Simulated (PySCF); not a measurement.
Run record: geometry optimisation, `C[SiH2]OC=O`.

Computed with PBE0-D3(BJ)/def2-SVP geometry optimisation, gas phase (PySCF 2.14.0). Start geometry: GFN2-xTB. A driver script takes a list of jobs; this job's settings line and coordinates (Å) are shown.

Command:
```bash
OMP_NUM_THREADS=1 python probes_run.py task.json out
```

Input:
```
{"job": {"xc": "PBE0", "basis": "def2-SVP", "d3": "d3bj", "grid": 1, "shake": 0.01, "kind": "geom"}, "charge": 0, "multiplicity": 1}
C     -1.731000    -0.651210    -0.127740
Si    -0.318140     0.595060    -0.099730
O      0.971340    -0.431330     0.141480
C      2.258560    -0.005260     0.239310
O      2.578090     1.122730     0.151760
H     -2.695650    -0.092110    -0.245230
H     -1.655430    -1.324580    -0.960580
H     -1.788560    -1.204840     0.777340
H     -0.375670     1.533200     1.047510
H     -0.116020     1.287030    -1.359410
H      2.910580    -0.854520     0.419640
```

Output:
```
step   0  E = -519.17177939  max force = 0.044440
step   1  E = -519.17826046  max force = 0.009325
step   2  E = -519.17794217  max force = 0.013307
step   3  E = -519.17882125  max force = 0.003300
step   4  E = -519.17888810  max force = 0.001307
step   5  E = -519.17887721  max force = 0.002373
step   6  E = -519.17890061  max force = 0.000325
optimisation converged
```

Energies in Eh; «max force» is the largest Cartesian gradient component in Eh/bohr.

Q: At which steps does the energy rise by more than 1e-5 Eh?

A: At steps 2 (+0.32 mEh) and 5 (+0.01 mEh).

Main results: final energy -519.17890 Eh after 6 steps; dipole 2.45 D.

Q: Give the final coordinates.

A: 0.074 Å rms from the input after alignment:
```
atom  x, y, z in Å
C1    -1.7945   -0.5356   -0.1460
Si2   -0.2798    0.5440   -0.0863
O3     1.0200   -0.5646    0.1704
C4     2.2591   -0.0966    0.2550
O5     2.5582    1.0619    0.1701
H6    -2.6973    0.0825   -0.2721
H7    -1.7421   -1.2423   -0.9877
H8    -1.9011   -1.1121    0.7852
H9    -0.3223    1.5007    1.0530
H10   -0.0520    1.2563   -1.3730
H11    2.9888   -0.9187    0.4143
```

Q: How long does this job take on Intel Xeon Platinum 8259CL at 2.50 GHz, one thread, no GPU (shared host)? And the peak memory of the process?

A: About 34 s, with 0.43 GiB resident at the peak, the Python interpreter and its libraries included.
Labels such as C1 count atoms from 1, the log's own numbers from 0.
